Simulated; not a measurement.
Values are calculated unless marked as measured or tabulated.
Hs2+, configuration [Rn] 5f14 6d5 7s1.

Code: a radial shooting solver on a logarithmic mesh with Libxc functionals. Model: scalar-relativistic Kohn-Sham, PBE, spin-polarised, spherical densities, point nucleus; open shells are filled with parallel spins first (spin-orbit coupling, left out, can overturn this in heavy ions); hard spherical wall at 2 bohr.

Energy parts (hartree):
| part | energy |
|---|---|
| total | -42609.2483 |
| kinetic | 55541.3576 |
| electron-nucleus | -112982.6369 |
| Hartree | 15473.6219 |
| exchange-correlation | -641.5909 |

Orbitals (lengths in bohr, moments of r in powers of bohr; <r^-3> diverges for s and p1/2):
orbital  occ.  eigenvalue (hartree)  <1/r>      <r^2>  <r^-3>       <r^4>
1s up       1             -6435.449  173.9  0.0001580       -   7.694e-08
1s down     1             -6435.444  173.9  0.0001580       -   7.694e-08
2s up       1             -1285.758  40.92   0.002312       -   9.621e-06
2s down     1             -1285.739  40.92   0.002312       -   9.621e-06
2p up       3             -984.1385  29.84   0.002341   97690  0.00001108
2p down     3             -984.1215  29.84   0.002341   97690  0.00001108
3s up       1             -339.6173  14.65    0.01500       -   0.0003418
3s down     1             -339.6082  14.65    0.01500       -   0.0003418
3p up       3             -258.8507  11.65    0.01765   25310   0.0004877
3p down     3             -258.8415  11.65    0.01765   25310   0.0004877
3d up       5             -207.1684  10.55    0.01499    2336   0.0003895
3d down     5             -207.1543  10.55    0.01499    2336   0.0003895
4s up       1             -93.78193  6.400    0.06733       -    0.006457
4s down     1             -93.76481  6.399    0.06733       -    0.006457
4p up       3             -67.68268  5.265    0.08407    7215     0.01021
4p down     3             -67.66668  5.265    0.08406    7215     0.01021
4d up       5             -48.00250  4.723    0.09071   624.3     0.01246
4d down     5             -47.98374  4.723    0.09069   624.4     0.01245
4f up       7             -29.16208  4.371    0.08312   146.0     0.01171
4f down     7             -29.14384  4.372    0.08309   146.0     0.01170
5s up       1             -22.33734  3.000     0.2652       -     0.09778
5s down     1             -22.29809  2.999     0.2653       -     0.09784
5p up       3             -13.81928  2.466     0.3553    1977      0.1788
5p down     3             -13.78401  2.465     0.3553    1975      0.1786
5d up       5              -6.84926  2.082     0.4704   146.6      0.3287
5d down     5              -6.81318  2.083     0.4687   146.7      0.3252
6s up       1              -2.99975  1.317      1.128       -       1.666
6s down     1              -2.88927  1.332      1.111       -       1.620
6p up       3              -0.74692  1.117      1.439   434.1       2.581
6p down     3              -0.58315  1.129      1.422   448.1       2.530
5f up       7              -0.51647  1.598     0.7494   22.18      0.8735
5f down     7              -0.45399  1.612     0.7341   22.58      0.8367
6d up       5               1.52403  1.046      1.658   41.29       3.365
6d down     0               1.71968  1.052      1.647   41.96       3.329
7s up       1               3.60518  1.169      1.769       -       4.098
7s down     0               3.77973  1.161      1.781       -       4.131
6f up       0               4.31743  1.136      1.693   14.51       3.754
6f down     0               4.50956  1.127      1.699   14.26       3.766
7p up       0               6.06174  1.206      1.720   665.3       4.057
7p down     0               6.20986  1.199      1.733   659.5       4.100
7d up       0               8.84647  1.249      1.658   74.55       3.912
7d down     0               8.97729  1.246      1.667   74.30       3.947

The highest occupied level is 7s up at 98.102 eV. The configuration is held as typed, so some empty levels lie below it. The density falls to 0.001 e/bohr^3 at r = 1.97 bohr. The pressure on the wall is 23400 GPa. Spin moment in Bohr magnetons: 6. Summed over all electrons, <r^2> = 41.64 bohr^2, which gives a Langevin (diamagnetic) susceptibility term of -33 x 10^-6 cm^3/mol.

The run behind this took 0.48 s on one thread (processor not recorded).
